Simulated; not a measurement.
Species: Fl I. Configuration: [Rn] 5f14 6d10 7s2 7p2 (a chosen configuration; the ground configuration is not known). All-electron calculation, Dirac Kohn-Sham, BLYP, spin-unpolarised, spherical densities, finite nucleus; open shells are shared between the two j in proportion to 2j + 1; Fermi nuclear charge, rms radius 6.1 fm (estimated from 0.836 A^(1/3) + 0.57 fm). Program: a radial shooting solver on a logarithmic mesh with Libxc functionals.

Radial electron density D(r) = 4 pi r^2 rho(r):

| r (bohr) | D(r) (e/bohr) |
|---|---|
| 0.0008483 | 71.27 |
| 0.001178 | 96.93 |
| 0.001635 | 127.4 |
| 0.002269 | 160.1 |
| 0.00315 | 190.0 |
| 0.004373 | 209.4 |
| 0.006071 | 210.9 |
| 0.008428 | 194.7 |
| 0.0117 | 176.8 |
| 0.01637 | 183.1 |
| 0.02273 | 215.9 |
| 0.03155 | 231.0 |
| 0.0438 | 202.7 |
| 0.0608 | 200.8 |
| 0.0844 | 236.7 |
| 0.1172 | 195.5 |
| 0.1626 | 169.2 |
| 0.2258 | 180.4 |
| 0.3134 | 101.2 |
| 0.4351 | 78.31 |
| 0.604 | 66.04 |
| 0.8384 | 35.67 |
| 1.164 | 20.20 |
| 1.616 | 10.51 |
| 2.243 | 4.298 |
| 3.114 | 1.384 |
| 4.322 | 0.4250 |
| 6 | 0.1212 |
| 8.329 | 0.02119 |
| 11.56 | 0.001613 |

D(r) has 5 maxima, at r = 0.00530, 0.0298, 0.0864, 0.205, 0.471 bohr, and minima at 0.0131, 0.0522, 0.149, 0.402 bohr, inside which lie 2.29, 10.47, 30.24, 63.75 electrons.

Timing: the calculation behind this took 0.31 s of wall time on one thread (processor not recorded).
